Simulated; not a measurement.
Results of a calculation; reference values are marked as such.
All-electron atom: Dy28+ in [Kr] 4d2 (the NIST ground configuration).

Level of theory: Dirac Kohn-Sham, exchange-only LDA, spin-unpolarised, spherical densities, finite nucleus; open shells are shared between the two j in proportion to 2j + 1; Fermi nuclear charge, rms radius 5.2218 fm (a radial shooting solver on a logarithmic mesh with Libxc functionals).

Energy parts (hartree):
| part | energy |
|---|---|
| total | -11769.6422 |
| kinetic | 12948.6715 |
| electron-nucleus | -27607.6826 |
| Hartree | 3103.4115 |
| exchange | -214.0426 |

Orbitals (lengths in bohr, moments of r in powers of bohr; <r^-3> diverges for s and p1/2; r(max) is where P^2 peaks):
orbital,occ.,eigenvalue (hartree),<r>,r(max),<r^-3>,small-component weight
1s1/2,2,-2003.601,0.02113,0.01339,-,6.06e-02
2s1/2,2,-363.6305,0.08925,0.07627,-,1.35e-02
2p1/2,2,-347.7822,0.07438,0.05741,-,1.35e-02
2p3/2,4,-318.3997,0.08142,0.06343,11000,1.25e-02
3s1/2,2,-107.9187,0.2326,0.2151,-,4.37e-03
3p1/2,2,-101.0520,0.2220,0.2023,-,4.32e-03
3p3/2,4,-94.83312,0.2349,0.2148,2414,4.03e-03
3d3/2,4,-83.10211,0.2070,0.1696,409.7,3.91e-03
3d5/2,6,-81.73354,0.2110,0.1730,361.5,3.83e-03
4s1/2,2,-45.70737,0.4862,0.4722,-,1.71e-03
4p1/2,2,-42.87563,0.4867,0.4706,-,1.66e-03
4p3/2,4,-41.08471,0.5072,0.4921,707.1,1.57e-03
4d3/2,0.8,-36.40800,0.5031,0.4806,114.2,1.46e-03
4d5/2,1.2,-36.03061,0.5089,0.4867,100.4,1.43e-03
4f5/2,0,-30.52506,0.4845,0.4174,23.05,1.21e-03
4f7/2,0,-30.43375,0.4868,0.4196,22.47,1.20e-03
5s1/2,0,-24.97922,0.8571,0.8729,-,8.56e-04
5p1/2,0,-23.68928,0.8707,0.8875,-,8.29e-04
5p3/2,0,-22.96345,0.8981,0.9179,289.6,7.99e-04
5d3/2,0,-20.85477,0.9193,0.9409,47.50,7.45e-04
5d5/2,0,-20.69753,0.9269,0.9493,41.78,7.37e-04

The highest occupied level is 4d5/2 at -980.44 eV. The density falls to 0.001 e/bohr^3 at r = 1.28 bohr. Summed over all electrons, <r^2> = 3.891 bohr^2, which gives a Langevin (diamagnetic) susceptibility term of -3.08 x 10^-6 cm^3/mol.

The calculation behind this took 0.1 s of wall time on one thread (processor not recorded).
